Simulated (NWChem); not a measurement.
```csv
,SMILES,formula,geometry optimised at
A,[SiH3][SiH](F)F,Si2H4F2,PBE-D3(BJ)/def2-SVP
B,[SiH3][GaH2],GaSiH5,PBE0/def2-SVP
C,CN(C)[SiH],"C2H7NSi, singlet",PBE0/def2-SVP
D,[SH][Al]([Cl])[Cl],AlHSCl2,PBE0/def2-SVP
```

Q: Rank by dipole moment, lowest first, as NWChem gives it at PBE/def2-SVP. Flexible species stand in one conformer each, which need not be the lowest.

A: B (0.15 D), D (1.18 D), A (1.59 D), C (2.53 D)
